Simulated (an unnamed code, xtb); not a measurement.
## C2H9NSSi3: which of two isomers lies lower

Structure a is `[SiH3][Si@@H]1CC(=S)N[SiH2]1`, a singlet and structure b is `N#CC[Si]([SiH3])([SiH3])S`, a singlet. Both are isolated molecules in the gas phase, relaxed with PBE-D3(BJ)/def2-SVP; the shapes shown needn't be the lowest conformers.

a (Å):

```yaml
atoms:
  - { symbol: C, position_ang: [-0.3439, -0.8452, -0.4177] }
  - { symbol: C, position_ang: [-0.4040, -0.4711, 1.0575] }
  - { symbol: N, position_ang: [-1.2806, -1.2173, 1.8097] }
  - { symbol: S, position_ang: [0.4956, 0.7665, 1.6994] }
  - { symbol: Si, position_ang: [1.1709, -4.0438, -0.2581] }
  - { symbol: Si, position_ang: [-0.7204, -2.7169, -0.6767] }
  - { symbol: Si, position_ang: [-2.1121, -2.6922, 1.2046] }
  - { symbol: H, position_ang: [2.2538, -3.7762, -1.2692] }
  - { symbol: H, position_ang: [1.6861, -3.7076, 1.1153] }
  - { symbol: H, position_ang: [0.8093, -5.5045, -0.3015] }
  - { symbol: H, position_ang: [-1.3729, -3.0126, -1.9997] }
  - { symbol: H, position_ang: [-1.1446, -0.2822, -0.9489] }
  - { symbol: H, position_ang: [0.6188, -0.5070, -0.8429] }
  - { symbol: H, position_ang: [-1.3324, -0.8945, 2.7834] }
  - { symbol: H, position_ang: [-3.5820, -2.4481, 0.9787] }
  - { symbol: H, position_ang: [-1.9722, -3.7803, 2.2336] }
```

b (Å):

```yaml
atoms:
  - { symbol: C, position_ang: [-0.9609, -1.2239, 3.7165] }
  - { symbol: C, position_ang: [-0.1775, -2.1935, 2.9736] }
  - { symbol: N, position_ang: [-1.5983, -0.3962, 4.2504] }
  - { symbol: S, position_ang: [1.3181, -3.0371, 0.0886] }
  - { symbol: Si, position_ang: [0.0857, -1.5936, 1.1480] }
  - { symbol: Si, position_ang: [-1.9951, -1.3999, 0.0703] }
  - { symbol: Si, position_ang: [1.2966, 0.4226, 1.1593] }
  - { symbol: H, position_ang: [-0.6882, -3.1793, 2.9594] }
  - { symbol: H, position_ang: [0.8186, -2.3397, 3.4417] }
  - { symbol: H, position_ang: [-2.6096, -2.7738, -0.0239] }
  - { symbol: H, position_ang: [-2.9239, -0.4909, 0.8262] }
  - { symbol: H, position_ang: [-1.7767, -0.8680, -1.3191] }
  - { symbol: H, position_ang: [0.5401, 1.4495, 1.9546] }
  - { symbol: H, position_ang: [1.4718, 0.9001, -0.2554] }
  - { symbol: H, position_ang: [2.6484, 0.1997, 1.7840] }
  - { symbol: H, position_ang: [0.3095, -3.9368, -0.0983] }
```

Quicker runs give these differences E(b) − E(a): GFN2-xTB +107.4 kJ/mol; HF/STO-3G −5.9 kJ/mol (at GFN2-xTB geometries); r2SCAN-D4/def2-SVP +49.2 kJ/mol (at GFN2-xTB geometries).

**Question.** Estimate which is lower in electronic energy at CCSD(T)/def2-SVP + ΔMP2/def2-TZVPP, and by roughly how much.

**Answer.** Not settled: CCSD(T)/def2-SVP + ΔMP2/def2-TZVPP gives E(b) − E(a) = +9.6 kJ/mol, but this leans on the basis-set step: CCSD(T) alone gives +3.7 kJ/mol.

How the difference moves with the method:

```tsv
level	geometry	E(b) − E(a) (kJ/mol)	departure from the last row (kJ/mol)	job, with rough time for the two
GFN2-xTB	GFN2-xTB	+107.4	+97.8	optimisation
HF/STO-3G	GFN2-xTB	−5.9	−15.5	single point, 0.6 s
r2SCAN-D4/def2-SVP	GFN2-xTB	+49.2	+39.6	single point, 5.9 s
PBE-D3(BJ)/def2-SVP	PBE-D3(BJ)/def2-SVP	+45.9	+36.3	optimisation, 55 s
HF/def2-SVP	PBE-D3(BJ)/def2-SVP	−2.0	−11.6	part of the CCSD(T) run
MP2/def2-SVP	PBE-D3(BJ)/def2-SVP	+3.5	−6.1	part of the CCSD(T) run
CCSD(T)/def2-SVP	PBE-D3(BJ)/def2-SVP	+3.7	−6.0	single point
CCSD(T)/def2-SVP + ΔMP2/def2-TZVPP	PBE-D3(BJ)/def2-SVP	+9.6		single point, 94 s
```

As drawn, b has 1 C≡N, 1 S–Si, 1 S–H in place of 1 C=S, 1 C–N, 1 N–Si, 1 N–H. Structure a has a 5-membered ring, b no ring.

HF/STO-3G puts the two in the other order. HF/def2-SVP finds them nearly level. The largest departure from CCSD(T)/def2-SVP + ΔMP2/def2-TZVPP is that of GFN2-xTB, 97.8 kJ/mol. The last row adds to CCSD(T) the change of the MP2 difference between the two basis sets, here +6.0 kJ/mol.

With thermal terms from frequencies at re-optimised GFN2-xTB minima (ideal gas, soft modes damped towards free rotors, one conformer each, 298.15 K, 1 atm): the zero-point term adds −17.7 kJ/mol; ΔH is −0.9 and ΔG −18.2 kJ/mol.

The correlated steps freeze 23 core orbitals. Mirror images aren't counted in ΔG. Codes used: unnamed code, xtb 6.7.1; the last row on 4 threads of Arm Neoverse V1 on a shared host.
